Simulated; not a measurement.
One start relaxed at several levels (unnamed code in def2-TZVP; correlated levels with the program's default frozen cores; the program runs unrestricted): NaF, multiplicity 3.

```xyz
2

Na    -0.4657    -0.3614    -0.6484
F      0.4657     0.3614     0.6484
```
Charge 0, spin multiplicity 3.

MP2 started from a stationary point reached with r2SCANh/def2-TZVP; CCSD(T) started from a stationary point reached with r2SCANh/def2-TZVP. Bonds are judged by distance (1.2 times the sum of covalent radii, 1.32 for bridging hydrogen, 1.5 where pieces are held stiffly; atoms across a flat four-ring of two O, N, S or halogen bridges, and doubly bridged s-block atoms, are not joined).

The multiplicity alone is fixed; the levels may sit in different spatial states.

```json
[
 {"level": "r2SCANh", "first stationary point": "shallow minimum of a very loose contact (lowest mode 28 cm⁻¹)", "lowering from it (kcal/mol)": "0.0", "final structure": "separated Na + F (closest contact Na···F 4.1 Å), [F].[Na]", "point group": "C∞v", "lowest mode (cm⁻¹)": "28", "rough cost (core-s, shared machine)": "60"},
 {"level": "CAM-B3LYP", "first stationary point": "shallow minimum of a very loose contact (lowest mode 16 cm⁻¹)", "lowering from it (kcal/mol)": "0.0", "final structure": "separated Na + F (closest contact Na···F 4.2 Å), [F].[Na]", "point group": "C∞v", "lowest mode (cm⁻¹)": "16", "rough cost (core-s, shared machine)": "30"},
 {"level": "MP2", "first stationary point": "shallow minimum of a very loose contact (lowest mode 8 cm⁻¹)", "lowering from it (kcal/mol)": "0.0", "final structure": "separated Na + F (closest contact Na···F 5.5 Å), [F].[Na]", "point group": "C∞v", "lowest mode (cm⁻¹)": "8", "rough cost (core-s, shared machine)": "20 (from a pre-relaxed start)"},
 {"level": "CCSD(T)", "first stationary point": "shallow minimum of a very loose contact (lowest mode 8 cm⁻¹)", "lowering from it (kcal/mol)": "0.0", "final structure": "separated Na + F (closest contact Na···F 5.5 Å), [F].[Na]", "point group": "C∞v", "lowest mode (cm⁻¹)": "8", "rough cost (core-s, shared machine)": "3000 (from a pre-relaxed start)"}
]
```

Which piece holds the spin is not read from the run. Distances between the pieces and their soft modes are only loosely converged.
r2SCANh: At this level the state lies 107.6 kcal/mol above the end found at multiplicity 1.
r2SCANh, CAM-B3LYP: At the end point <S²> = 2.00.
CAM-B3LYP: At this level the state lies 111.1 kcal/mol above the end found at multiplicity 1.
MP2: At this level the state lies 113.9 kcal/mol above the end found at multiplicity 1.
MP2, CCSD(T): At the end point <S²> of the reference = 2.00.
MP2, CCSD(T): Frozen core orbitals: 2, fewer than the noble-gas cores hold.
CCSD(T): At this level the state lies 106.8 kcal/mol above the end found at multiplicity 1.
